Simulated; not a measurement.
`C=[CH][GaH][Cl]` + `N[Si](N)(O)Br` → `[Cl][GaH][Br]` + `C=C[Si](N)(N)O`  (redistribution)

Isolated molecules relaxed with PBE0-D4/def2-TZVP; ΔE leaves out vibrations. CCSD(T)/CBS adds triple-zeta CCSD(T) − MP2 to the extrapolated MP2 energy (def2 sets, frozen cores). DFT in def2-TZVPP. B3LYP here is the variant with VWN-RPA as its local correlation; programs differ in this. For Br, Ga outer-core shells are correlated without core-valence functions, which leaves a few kJ/mol of doubt a bond. Scalar relativity is left out up to krypton. Each species was taken in one conformer, which may not be the lowest.

`C=[CH][GaH][Cl]`:

```xyz
8

C    -0.638    1.226    0.523
C     0.409    0.430    0.307
Ga    0.192   -1.253   -0.625
Cl    1.967   -2.441   -0.904
H    -1.640    0.968    0.190
H    -0.548    2.177    1.044
H     1.388    0.741    0.664
H    -1.129   -1.847   -1.199
```

`N[Si](N)(O)Br`:

Z-matrix (Å, degrees):
```
Si
N 1 1.693
O 1 1.637 2 120.0
N 1 1.687 2 108.2 3 118.7
Br 1 2.252 2 102.9 3 -116.5
H 2 1.005 1 121.6 3 91.0
H 2 1.007 1 121.0 3 -63.9
H 3 0.958 1 116.4 2 -87.1
H 4 1.006 1 120.7 2 45.8
H 4 1.006 1 120.6 2 -163.5
```

`[Cl][GaH][Br]`:

```xyz
4

Cl    0.654    1.499    1.243
Ga   -0.124    0.077   -0.140
Br    0.557   -2.068    0.174
H    -1.087    0.492   -1.277
```

`C=C[Si](N)(N)O`:

```xyz
14

C    -0.140    0.179   -2.249
C    -0.220   -0.691   -1.246
Si   -0.097   -0.220    0.546
N    -0.574    1.415    0.681
N     1.439   -0.269    1.315
O    -1.010   -1.380    1.284
H    -0.007    1.243   -2.068
H    -0.201   -0.126   -3.291
H    -0.353   -1.743   -1.493
H    -1.385    1.761    0.196
H    -0.387    1.935    1.522
H     2.146    0.393    1.040
H     1.850   -1.165    1.522
H    -1.060   -1.332    2.240
```

```
             level  ΔE (kcal/mol)  difference from CCSD(T)/CBS
            PBE-D4           -5.0                         -0.7
         r2SCAN-D4           -5.3                         -1.0
           PBE0-D4           -5.2                         -0.9
          B3LYP-D4           -5.6                         -1.3
           ωB97X-V           -5.3                         -1.0
           ωB97M-V           -5.1                         -0.8
            B2PLYP           -5.5                         -1.2
               PBE           -4.9                         -0.6
            r2SCAN           -5.2                         -0.9
              PBE0           -5.2                         -0.9
             B3LYP           -5.7                         -1.4
     HF/def2-TZVPP           -7.2                         -2.9
    MP2/def2-TZVPP           -4.7                         -0.4
SCS-MP2/def2-TZVPP           -5.2                         -0.9
   CCSD/def2-TZVPP           -5.9                         -1.6
CCSD(T)/def2-TZVPP           -5.7                         -1.4
     HF/def2-QZVPP           -7.1                         -2.8
    MP2/def2-QZVPP           -3.8                          0.5
SCS-MP2/def2-QZVPP           -4.5                         -0.2
      HF/CBS(def2)           -7.1                         -2.8
     MP2/CBS(def2)           -3.2                          1.1
    CCSD/CBS(def2)           -4.4                         -0.1
       CCSD(T)/CBS           -4.3                            0
```

Largest T1 diagnostic among the species: 0.012.

In def2-TZVPP, CCSD(T) changes the Hartree–Fock value by +1.4 kcal/mol (the triples alone add +0.1 kcal/mol) and MP2 changes it by +2.5 kcal/mol.

CCSD(T)/CBS has its own doubt, a few kJ/mol and more with outer-core shells, so smaller differences from it don't rank the levels.

Wall-clock times of runs on species here (4 to 14 atoms): PBE-D4/def2-TZVPP single point (4 runs), 1.4 to 3.5 s each on 2 to 4 threads, plus one NVIDIA H100 GPU for one of the runs; r2SCAN-D4/def2-TZVPP single point (4 runs), 2.7 to 7 s each on 2 to 4 threads, plus one NVIDIA H100 GPU for one of the runs; wB97X-V/def2-TZVPP single point (4 runs), 3.4 to 11 s each on 2 to 4 threads, plus one NVIDIA H100 GPU for one of the runs; wB97M-V/def2-TZVPP single point (4 runs), 3.9 to 16 s each on 2 to 4 threads, plus one NVIDIA H100 GPU for one of the runs; CCSD(T)/def2-QZVPP single point, 22 s on one NVIDIA H100 GPU, with 2 threads; PBE0-D4/def2-TZVP vibrational analysis (3 runs), 33 s to 4.6 min each on 2 to 4 threads. The processor was AMD EPYC 7R13 (where recorded). Some hosts and some GPUs were shared, and the program was a development build.
